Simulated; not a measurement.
Fractional charge and spin in the 6s shell of radium: the spin-up occupation runs from 0 to 1 and the spin-down occupation from 0 to 1; the fullest corner is Ra2+, [Xe] 4f14 5d10 6p6 6s(up 1, down 1). All-electron calculation, scalar-relativistic Kohn-Sham, PBE, spin-polarised, spherical densities, finite nucleus; Fermi nuclear charge, rms radius of each element as measured or else 0.836 A^(1/3) + 0.57 fm. Program: a radial shooting solver on a logarithmic mesh with Libxc functionals. Energy (eV) minus the two flat planes that join the four corners (they meet along the diagonal where the two added fractions sum to one electron); zero is where a piecewise linear energy would lie.

| down \ up | 0 | 0.25 | 0.5 | 0.75 | 1 |
|---|---|---|---|---|---|
| 0 | 0.000 | -1.153 | -1.533 | -1.146 | 0.000 |
| 0.25 | -1.153 | -1.478 | -1.038 | 0.159 | -1.100 |
| 0.5 | -1.533 | -1.038 | 0.212 | -0.996 | -1.461 |
| 0.75 | -1.146 | 0.159 | -0.996 | -1.410 | -1.092 |
| 1 | 0.000 | -1.100 | -1.461 | -1.092 | 0.000 |

Corners above the fullest one (they belong to Ra3+ and the next ion): (up 1, down 0) 52.975 eV, (up 0, down 1) 52.975 eV, (up 0, down 0) 118.78 eV. With half an added electron in each spin the energy lies 0.212 eV from the planes, and with half an added electron in spin up alone -1.533 eV. The planes are only a guide here: the flat-plane condition holds for ground states with one frontier orbital, while this shell lies below other occupied shells, so the corners above the fullest one are inner-hole states and not the ground states of those ions.

Run times: 15 timed runs behind this needed 0.22 to 0.26 s of wall time each (median 0.24 s), on one thread (processor not recorded).
